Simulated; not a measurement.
Computed order of ionisation of technetium. At each step one electron was removed from each of the four highest sub-shells of the ion before, moves of one valence electron (up to charge 6) and the configuration listed by NIST were tried, and the lowest configuration was kept. Code: a radial shooting solver on a logarithmic mesh with Libxc functionals. Model: scalar-relativistic Kohn-Sham, r2SCAN, spin-polarised, spherical densities, finite nucleus; meta-GGA in the generalised Kohn-Sham scheme; Fermi nuclear charge, rms radius of each element as measured or else 0.836 A^(1/3) + 0.57 fm. Open shells are filled with parallel spins first.

[
 {"species": "Tc", "lowest configuration found": "[Kr] 4d5 5s2", "NIST configuration": "same", "margin to the next tried (eV)": "0.511", "IE (eV)": "6.543", "NIST IE (eV)": "7.119", "kind": "exp."},
 {"species": "Tc+", "lowest configuration found": "[Kr] 4d5 5s1", "NIST configuration": "same", "margin to the next tried (eV)": "1.604", "IE (eV)": "15.516", "NIST IE (eV)": "15.260", "kind": "semi-emp."},
 {"species": "Tc2+", "lowest configuration found": "[Kr] 4d5", "NIST configuration": "same", "margin to the next tried (eV)": "5.950", "IE (eV)": "30.333", "NIST IE (eV)": "29.550", "kind": "semi-emp."},
 {"species": "Tc3+", "lowest configuration found": "[Kr] 4d4", "NIST configuration": "same", "margin to the next tried (eV)": "9.358", "IE (eV)": "43.500", "NIST IE (eV)": "41", "kind": "theory"},
 {"species": "Tc4+", "lowest configuration found": "[Kr] 4d3", "NIST configuration": "same", "margin to the next tried (eV)": "13.005", "IE (eV)": "57.679", "NIST IE (eV)": "57", "kind": "theory"},
 {"species": "Tc5+", "lowest configuration found": "[Kr] 4d2", "NIST configuration": "same", "margin to the next tried (eV)": "16.812", "IE (eV)": "72.693", "NIST IE (eV)": "72", "kind": "theory"},
 {"species": "Tc6+", "lowest configuration found": "[Kr] 4d1", "NIST configuration": "same", "margin to the next tried (eV)": "20.742", "IE (eV)": "88.361", "NIST IE (eV)": "88", "kind": "theory"},
 {"species": "Tc7+", "lowest configuration found": "[Kr]", "NIST configuration": "same", "margin to the next tried (eV)": "45.164", "IE (eV)": "152.67", "NIST IE (eV)": "150", "kind": "theory"},
 {"species": "Tc8+", "lowest configuration found": "[Ar] 3d10 4s2 4p5", "NIST configuration": "same", "margin to the next tried (eV)": "31.398", "IE (eV)": "171.82", "NIST IE (eV)": "169", "kind": "theory"},
 {"species": "Tc9+", "lowest configuration found": "[Ar] 3d10 4s2 4p4", "NIST configuration": "same", "margin to the next tried (eV)": "31.910", "IE (eV)": "190.76", "NIST IE (eV)": "190", "kind": "theory"},
 {"species": "Tc10+", "lowest configuration found": "[Ar] 3d10 4s2 4p3", "NIST configuration": "same", "margin to the next tried (eV)": "32.349", "IE (eV)": "218.49", "NIST IE (eV)": "214", "kind": "theory"},
 {"species": "Tc11+", "lowest configuration found": "[Ar] 3d10 4s2 4p2", "NIST configuration": "same", "margin to the next tried (eV)": "23.149", "IE (eV)": "239.37", "NIST IE (eV)": "239", "kind": "theory"},
 {"species": "Tc12+", "lowest configuration found": "[Ar] 3d10 4s2 4p1", "NIST configuration": "same", "margin to the next tried (eV)": "25.824", "IE (eV)": "259.93", "NIST IE (eV)": "262.1", "kind": "semi-emp."},
 {"species": "Tc13+", "lowest configuration found": "[Ar] 3d10 4s2", "NIST configuration": "same", "margin to the next tried (eV)": "29.343", "IE (eV)": "313.83", "NIST IE (eV)": "311", "kind": "theory"}
]

Reference values: NIST Atomic Spectra Database (exp. = measured, semi-emp. = semi-empirical, theory = theoretical value adopted there). Open shells are spherical and high-spin; term and fine-structure splittings are not resolved.

Time and hardware: 15 timed runs behind this took 0.14 to 4.1 s of wall time each (median 0.16 s), on one thread (processor not recorded).
